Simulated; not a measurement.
A further run on (Me2In-mu-CCH)2 (C₈H₁₄In₂).

```yaml
crystal:
  periodic: [false, false, false]
  atoms:
    - {symbol: In, position_ang: [-0.924300, 1.270715, 0.472493]}
    - {symbol: C, position_ang: [-1.241989, 1.163287, 2.617344]}
    - {symbol: C, position_ang: [-1.432008, 2.499173, -1.243686]}
    - {symbol: C, position_ang: [-1.385636, -0.916011, -0.264967]}
    - {symbol: C, position_ang: [-2.425723, -1.567581, -0.450663]}
    - {symbol: In, position_ang: [0.925805, -1.272575, -0.472624]}
    - {symbol: C, position_ang: [1.412745, -2.492289, 1.256644]}
    - {symbol: C, position_ang: [1.273920, -1.194111, -2.614380]}
    - {symbol: C, position_ang: [1.388579, 0.918059, 0.242956]}
    - {symbol: C, position_ang: [2.405450, 1.605789, 0.426904]}
    - {symbol: H, position_ang: [-0.758033, 0.242602, 2.994501]}
    - {symbol: H, position_ang: [-0.790725, 2.043932, 3.113536]}
    - {symbol: H, position_ang: [-2.324886, 1.127154, 2.844070]}
    - {symbol: H, position_ang: [-1.063536, 3.532845, -1.098308]}
    - {symbol: H, position_ang: [-0.951348, 2.061352, -2.138858]}
    - {symbol: H, position_ang: [-2.529365, 2.515996, -1.388367]}
    - {symbol: H, position_ang: [-3.334671, -2.136086, -0.613315]}
    - {symbol: H, position_ang: [0.986186, -2.008652, 2.155679]}
    - {symbol: H, position_ang: [2.510655, -2.574844, 1.371434]}
    - {symbol: H, position_ang: [0.977368, -3.503781, 1.143620]}
    - {symbol: H, position_ang: [2.358111, -1.110142, -2.821585]}
    - {symbol: H, position_ang: [0.753896, -0.305804, -3.020011]}
    - {symbol: H, position_ang: [0.875759, -2.105458, -3.100526]}
    - {symbol: H, position_ang: [3.293756, 2.206439, 0.588099]}
basis:
  gaussian: {orbitals: def2-mTZVPP}
hamiltonian: {xc: {name: r2SCANh}}
accuracy: high
scf: {lower_state_search: off}
output: {forces: true}
```

```sh
$ dft run in.yaml --threads 2 --pin off --events-out ev --progress --plain --max-ram 22528MiB --backend cuda --devices 0, --max-vram 18GiB
```

It prints (some lines left out):

```
Functional definition: r2SCANh
6633 factors; integrals over basis functions are off by at most 1.7e-7 eV
mean field evaluation 1: about -18839.4365 eV, gradient 1.1e2 eV
mean field evaluation 2: about -18820.6566 eV, gradient 1.3e2 eV
mean field evaluation 4: about -18868.1127 eV, gradient 1.5e1 eV
mean field evaluation 8: about -18868.8468 eV, gradient 7.5e-1 eV
mean field evaluation 16: about -18868.8483 eV, gradient 1.8e-4 eV
mean field -18868.84828225 eV, -693.4173846080 hartree, gradient 2.8e-8 eV, S^2 0.000000; 0 other end points of the search recorded, 0 dependent functions left out
reference -18868.84828436 eV, -693.4173846853 hartree; 52, 52 occupied and 242, 242 virtual orbitals, 6633 factors
Total energy: -18868.84828436 eV, -693.4173846853 hartree
Atom 0 at    -0.924300     1.270715     0.472493 Å, force    -0.005230     0.005955     0.001726 eV/Å
Atom 1 at    -1.241989     1.163287     2.617344 Å, force    -0.050969     0.013655     0.243080 eV/Å
Atom 2 at    -1.432008     2.499173    -1.243686 Å, force    -0.073609     0.158068    -0.177598 eV/Å
Atom 3 at    -1.385636    -0.916011    -0.264967 Å, force    -1.483497    -0.927508    -0.263544 eV/Å
Atom 4 at    -2.425723    -1.567581    -0.450663 Å, force     1.067408     0.670016     0.189842 eV/Å
Atom 5 at     0.925805    -1.272575    -0.472624 Å, force     0.005561    -0.005317    -0.002564 eV/Å
Atom 6 at     1.412745    -2.492289     1.256644 Å, force     0.069015    -0.158598     0.179419 eV/Å
Atom 7 at     1.273920    -1.194111    -2.614380 Å, force     0.055426    -0.016338    -0.242623 eV/Å
Atom 8 at     1.388579     0.918059     0.242956 Å, force     1.449480     0.981404     0.262293 eV/Å
Atom 9 at     2.405450     1.605789     0.426904 Å, force    -1.044818    -0.706561    -0.187006 eV/Å
Atom 10 at    -0.758033     0.242602     2.994501 Å, force    -0.258359     0.479527    -0.164183 eV/Å
Atom 11 at    -0.790725     2.043932     3.113536 Å, force    -0.237707    -0.465023    -0.224064 eV/Å
Atom 12 at    -2.324886     1.127154     2.844070 Å, force     0.562175     0.011615    -0.084059 eV/Å
Atom 13 at    -1.063536     3.532845    -1.098308 Å, force    -0.196571    -0.522774    -0.106622 eV/Å
Atom 14 at    -0.951348     2.061352    -2.138858 Å, force    -0.258321     0.247368     0.441548 eV/Å
Atom 15 at    -2.529365     2.515996    -1.388367 Å, force     0.566750     0.007911     0.044705 eV/Å
Atom 16 at    -3.334671    -2.136086    -0.613315 Å, force     0.575672     0.357915     0.102928 eV/Å
Atom 17 at     0.986186    -2.008652     2.155679 Å, force     0.230650    -0.271317    -0.443031 eV/Å
Atom 18 at     2.510655    -2.574844     1.371434 Å, force    -0.566987     0.028104    -0.028680 eV/Å
Atom 19 at     0.977368    -3.503781     1.143620 Å, force     0.232171     0.511418     0.089650 eV/Å
Atom 20 at     2.358111    -1.110142    -2.821585 Å, force    -0.562855    -0.037725     0.073688 eV/Å
Atom 21 at     0.753896    -0.305804    -3.020011 Å, force     0.276229    -0.462404     0.179397 eV/Å
Atom 22 at     0.875759    -2.105458    -3.100526 Å, force     0.209562     0.481173     0.218727 eV/Å
Atom 23 at     3.293756     2.206439     0.588099 Å, force    -0.561177    -0.380567    -0.103029 eV/Å
Dipole moment:    -0.010938     0.015418     0.003934 e Å
Checks for a lower state left out: stability, starts, cluster_reference, orbital_swaps, neighbouring_geometries, increment
```

Run time 13 s (2 threads of AMD EPYC 7R13 on a shared host and a share (18 GiB) of an NVIDIA H100 80GB HBM3), peak host memory 1.6 GiB.

In the def2 sets In takes a core potential; there is no spin–orbit coupling.
